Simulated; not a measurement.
All-electron atom: the barium ion Ba3+ in [Kr] 4d10 5s2 5p5. All-electron calculation, Dirac Kohn-Sham, PBE, spin-unpolarised, spherical densities, point nucleus; open shells are shared between the two j in proportion to 2j + 1. Program: a radial shooting solver on a logarithmic mesh with Libxc functionals.

Unscreened Slater integrals over Kohn-Sham orbitals (hartree). Large and small components are both included.

| integral | value |
|---|---|
| F0(5p3/2,5p3/2) | 0.48506 |
| F2(5p3/2,5p3/2) | 0.26369 |
| F0(5p3/2,5p1/2) | 0.49407 |
| G2(5p3/2,5p1/2) | 0.26708 |
| F0(5p3/2,5s1/2) | 0.51763 |
| G1(5p3/2,5s1/2) | 0.34522 |
| F0(5p3/2,4d5/2) | 0.60296 |
| F2(5p3/2,4d5/2) | 0.17467 |
| G1(5p3/2,4d5/2) | 0.050880 |
| G3(5p3/2,4d5/2) | 0.049247 |
| F0(5p1/2,5p1/2) | 0.50381 |
| F0(5p1/2,5s1/2) | 0.52937 |
| G1(5p1/2,5s1/2) | 0.36289 |
| F0(5p1/2,4d5/2) | 0.62342 |
| G3(5p1/2,4d5/2) | 0.055241 |
| F0(5s1/2,5s1/2) | 0.56048 |
| F0(5s1/2,4d5/2) | 0.68186 |
| G2(5s1/2,4d5/2) | 0.080086 |
| F0(4d5/2,4d5/2) | 1.1222 |
| F2(4d5/2,4d5/2) | 0.57104 |
| F4(4d5/2,4d5/2) | 0.38122 |

Time and hardware: the run behind this needed 0.12 s (wall time) on one thread of Arm Neoverse V2. The host was shared with other jobs.
